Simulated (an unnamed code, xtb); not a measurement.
# Two structures of C2H3FSiZn

We compare a, `C#[C][Zn][SiH2]F`, a singlet, with b, a singlet given by its coordinates. Both are isolated molecules in the gas phase, relaxed with PBE0-D3(BJ)/def2-SVP.

a (Å):

```yaml
atoms:
  - { symbol: C, position_ang: [3.2999, -0.4231, 3.8990] }
  - { symbol: C, position_ang: [2.7943, 0.2266, 2.9968] }
  - { symbol: F, position_ang: [1.4198, 1.9295, -1.5918] }
  - { symbol: Si, position_ang: [1.0084, 2.5290, -0.1241] }
  - { symbol: Zn, position_ang: [2.0076, 1.2396, 1.5981] }
  - { symbol: H, position_ang: [3.7461, -0.9967, 4.6931] }
  - { symbol: H, position_ang: [1.4359, 3.9641, -0.0999] }
  - { symbol: H, position_ang: [-0.4876, 2.5341, -0.0550] }
```

b (Å):

```xyz
8

C    -2.5681   -0.6510    1.1990
C    -1.4265   -1.3182    0.9673
F     0.3976   -2.5401   -0.6298
Si   -0.6956   -1.3104   -0.7827
Zn    0.9483    0.7143   -0.2356
H    -3.0523   -0.0591    0.4096
H    -3.0781   -0.6551    2.1695
H    -0.9848   -1.9085    1.7827
```

Close contacts (Å): C1–C2 1.34, C2–Si4 1.90, F3–Si4 1.65, Si4–Zn5 2.66, C1–H6 1.10, C1–H7 1.10, C2–H8 1.10.

**Question.** Estimate which is lower in electronic energy at CCSD(T)/def2-SVP + ΔMP2/def2-TZVPP, and by roughly how much.

**Answer.** Not settled: CCSD(T)/def2-SVP + ΔMP2/def2-TZVPP gives E(b) − E(a) = −1.71 kcal/mol, but this leans on the basis-set step: CCSD(T) alone gives +1.23 kcal/mol.

How the difference moves with the method:

```tsv
level	geometry	E(b) − E(a) (kcal/mol)	departure from the last row (kcal/mol)	job, with rough time for the two
PBE0-D3(BJ)/def2-SVP	PBE0-D3(BJ)/def2-SVP	−6.67	−4.96	optimisation, 3.6 min
HF/def2-SVP	PBE0-D3(BJ)/def2-SVP	+5.35	+7.06	part of the CCSD(T) run
MP2/def2-SVP	PBE0-D3(BJ)/def2-SVP	+9.14	+10.85	part of the CCSD(T) run
CCSD(T)/def2-SVP	PBE0-D3(BJ)/def2-SVP	+1.23	+2.94	single point
CCSD(T)/def2-SVP + ΔMP2/def2-TZVPP	PBE0-D3(BJ)/def2-SVP	−1.71		single point, 3 min
```

HF/def2-SVP, MP2/def2-SVP, CCSD(T)/def2-SVP put the two in the other order. The largest departure from CCSD(T)/def2-SVP + ΔMP2/def2-TZVPP is that of MP2/def2-SVP, 10.85 kcal/mol. Levels run at GFN2-xTB geometries aren't shown. The last row adds to CCSD(T) the change of the MP2 difference between the two basis sets, here −2.94 kcal/mol.

With harmonic frequencies from PBE0-D3(BJ)/def2-SVP (ideal gas, rigid rotor, one conformer each, 298.15 K, 1 atm): on the last row, ΔE + ΔZPE = +2.33, ΔH = +2.20, ΔG = +2.02 kcal/mol.

The correlated steps freeze 13 core orbitals; the last core shell of Zn is correlated, in a basis made for valence electrons. Mirror images aren't counted in ΔG. Run with the unnamed code; the last row on 2 threads of AMD EPYC (Zen 3) on a shared host.
